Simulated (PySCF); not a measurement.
Nuclear quadrupole coupling in `CCN[SiH2][C@H](C)C(C)=S`

C₆H₁₅NSSi.
Numbering: `[CH3:1][CH2:2][NH:3][SiH2:4][C@H:5]([CH3:6])[C:7]([CH3:8])=[S:9]` (hydrogens: H10, H11, H12 on C1; H13, H14 on C2; H15 on N3; H16, H17 on Si4; H18 on C5; H19, H20, H21 on C6; H22, H23, H24 on C8)

Structure used (GFN2-xTB), in Å, numbered top down from 1:
```
atom  x, y, z in Å
C1     3.2504    1.0932    0.7486
C2     2.6464   -0.0393   -0.0720
N3     1.2063    0.0886   -0.1453
Si4    0.1765   -1.2628   -0.3463
C5    -1.6411   -0.6826   -0.0354
C6    -2.5725   -1.8119   -0.4530
C7    -1.8464    0.5668   -0.7774
C8    -1.6817    1.8432   -0.0181
S9    -2.2115    0.6025   -2.3709
H10    4.3251    0.9610    0.8380
H11    2.8145    1.1050    1.7440
H12    3.0562    2.0521    0.2727
H13    2.8650   -1.0005    0.3944
H14    3.0928   -0.0470   -1.0750
H15    0.9451    0.9678   -0.5695
H16    0.2089   -1.9267   -1.6551
H17    0.5151   -2.2090    0.7200
H18   -1.7536   -0.4922    1.0348
H19   -2.5053   -1.9855   -1.5232
H20   -3.6060   -1.5599   -0.2162
H21   -2.3136   -2.7318    0.0652
H22   -1.5241    2.6819   -0.6927
H23   -2.5962    2.0338    0.5477
H24   -0.8621    1.7731    0.6959
```

Field gradients from the PBE0/pcSseg-1 density (PySCF, non-relativistic), principal values in atomic units, ordered |Vxx| ≤ |Vyy| ≤ |Vzz|:

| atom | Vxx | Vyy | Vzz |
| --- | --- | --- | --- |
| N3 | 0.3173 | 0.6824 | -0.9997 |
| S9 | 1.2906 | 1.4866 | -2.7771 |

Q: Find the asymmetry η = (Vxx − Vyy)/Vzz and the couplings χ = eQV/h (234.96 MHz × Q in barn × V in au), with Q(14N) = 0.02044 b, Q(33S) = −0.0678 b.

A: 
| atom | environment | nucleus | η | χzz (MHz) | χxx (MHz) | χyy (MHz) |
| --- | --- | --- | --- | --- | --- | --- |
| N3 | silicon-bound nitrogen | 14N | 0.37 | -4.801 | 1.524 | 3.277 |
| S9 | thiocarbonyl sulfur | 33S | 0.07 | 44.24 | -20.56 | -23.68 |

Q: What is Vzz at N3 in SI units (1 au = 9.71736 × 10²¹ V/m²)?

A: -0.9997 au = -9.714 × 10²¹ V/m².

Were the hydrogens deuterons (Q(2H) = 0.00286 b), χzz would run from 105 kHz (H16) to 278 kHz (H15).

One conformer (not necessarily the lowest) at the GFN2-xTB geometry, without solvent, vibrations or thermal averaging. GFN2-xTB bond lengths can be off by several hundredths of an ångström, more for odd bonds, and the gradients follow them. These gradients aren't converged with respect to the basis.

These values come from a run that also computed NMR shieldings. Hardware: an Intel Xeon 6975P-C with one thread, on a shared host. Cost: 58 s, 1.1 GiB resident at most.
